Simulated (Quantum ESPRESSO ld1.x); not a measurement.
The numbers below are computed, except where a source is named.
The uranium ion U3+, 89 electrons, occupied as [Rn] 5f2 7p1 (not the ground configuration).

Code: ld1.x of Quantum ESPRESSO 7.5. Model: non-relativistic Kohn-Sham, LDA (Slater exchange, Perdew-Wang correlation), spin-polarised, spherical densities, point nucleus; open shells are filled with parallel spins first; relativity is left out, which matters for an element this heavy.

Energy parts (eV):
total: -698146.50
kinetic: 697954.30
electron-nucleus: -1653621.31
Hartree: 269054.68
exchange-correlation: -11534.18

Orbitals (lengths in bohr, moments of r in powers of bohr):
1s up: occ. 1; eigenvalue (eV) -100424; <r^4> 3.283e-07; <r^2> 0.0003612
1s down: occ. 1; eigenvalue (eV) -100424; <r^4> 3.283e-07; <r^2> 0.0003612
2s up: occ. 1; eigenvalue (eV) -17441.3; <r^4> 0.00005138; <r^2> 0.005547
2s down: occ. 1; eigenvalue (eV) -17441.3; <r^4> 0.00005138; <r^2> 0.005546
2p up: occ. 3; eigenvalue (eV) -16878.8; <r^4> 0.00003183; <r^2> 0.004071
2p down: occ. 3; eigenvalue (eV) -16878.8; <r^4> 0.00003183; <r^2> 0.004071
3s up: occ. 1; eigenvalue (eV) -4416.70; <r^4> 0.001654; <r^2> 0.03344
3s down: occ. 1; eigenvalue (eV) -4416.42; <r^4> 0.001654; <r^2> 0.03344
3p up: occ. 3; eigenvalue (eV) -4140.78; <r^4> 0.001434; <r^2> 0.03049
3p down: occ. 3; eigenvalue (eV) -4140.52; <r^4> 0.001434; <r^2> 0.03049
3d up: occ. 5; eigenvalue (eV) -3623.68; <r^4> 0.0009158; <r^2> 0.02307
3d down: occ. 5; eigenvalue (eV) -3623.48; <r^4> 0.0009157; <r^2> 0.02307
4s up: occ. 1; eigenvalue (eV) -1134.99; <r^4> 0.03218; <r^2> 0.1507
4s down: occ. 1; eigenvalue (eV) -1134.83; <r^4> 0.03216; <r^2> 0.1506
4p up: occ. 3; eigenvalue (eV) -1007.79; <r^4> 0.03310; <r^2> 0.1512
4p down: occ. 3; eigenvalue (eV) -1007.62; <r^4> 0.03309; <r^2> 0.1512
4d up: occ. 5; eigenvalue (eV) -770.247; <r^4> 0.03449; <r^2> 0.1502
4d down: occ. 5; eigenvalue (eV) -770.061; <r^4> 0.03447; <r^2> 0.1501
4f up: occ. 7; eigenvalue (eV) -441.189; <r^4> 0.03556; <r^2> 0.1419
4f down: occ. 7; eigenvalue (eV) -440.934; <r^4> 0.03550; <r^2> 0.1419
5s up: occ. 1; eigenvalue (eV) -272.209; <r^4> 0.5670; <r^2> 0.6370
5s down: occ. 1; eigenvalue (eV) -271.152; <r^4> 0.5650; <r^2> 0.6359
5p up: occ. 3; eigenvalue (eV) -222.994; <r^4> 0.6876; <r^2> 0.6954
5p down: occ. 3; eigenvalue (eV) -221.878; <r^4> 0.6851; <r^2> 0.6941
5d up: occ. 5; eigenvalue (eV) -136.977; <r^4> 1.127; <r^2> 0.8684
5d down: occ. 5; eigenvalue (eV) -135.750; <r^4> 1.124; <r^2> 0.8669
5f up: occ. 2; eigenvalue (eV) -40.1825; <r^4> 5.628; <r^2> 1.763
5f down: occ. 0; eigenvalue (eV) -38.9309; <r^4> 5.789; <r^2> 1.783
6s up: occ. 1; eigenvalue (eV) -64.3476; <r^4> 12.29; <r^2> 2.957
6s down: occ. 1; eigenvalue (eV) -63.3873; <r^4> 12.47; <r^2> 2.979
6p up: occ. 3; eigenvalue (eV) -49.6874; <r^4> 18.70; <r^2> 3.611
6p down: occ. 3; eigenvalue (eV) -48.8565; <r^4> 18.93; <r^2> 3.637
7p up: occ. 1; eigenvalue (eV) -18.3461; <r^4> 394.2; <r^2> 17.01
7p down: occ. 0; eigenvalue (eV) -17.4328; <r^4> 414.8; <r^2> 17.36

The highest occupied level is 7p up at -18.346 eV. The configuration is held as typed, so some empty levels lie below it. Summed over all electrons, <r^2> = 67.54 bohr^2, which gives a Langevin (diamagnetic) susceptibility term of -53.5 x 10^-6 cm^3/mol. Virial ratio -V/T = 2.00028. The density falls to 0.001 e/bohr^3 at r = 4.65 bohr. Spin moment in Bohr magnetons: 3.

The calculation behind this took 0.74 s on one thread (processor not recorded).
